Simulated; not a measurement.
Input:

Input:
```yaml
crystal:
  periodic: [false, false, false]
  atoms:
    - {symbol: C, position_ang: [-0.00000000, -0.00000000, -2.03845764]}
    - {symbol: C, position_ang: [-0.00000000, -0.00000000, -0.79131676]}
    - {symbol: C, position_ang: [0.00000000, 0.00000000, 0.56764548]}
    - {symbol: C, position_ang: [0.00000000, 0.00000000, 1.78765060]}
    - {symbol: H, position_ang: [0.00000000, 0.00000000, 2.84686993]}
basis:
  gaussian:
    orbitals: def2-TZVPD
hamiltonian:
  xc: {name: PBE-QIDH}
total_charge: -1
magnetization: {spin_polarized: false}
correlation: {electrons: outside_noble_gas}
```

Task: What final total energy does it print?

Result: -152.72290 Eh (PBE-QIDH/def2-TZVPD). The basis has 157 functions.
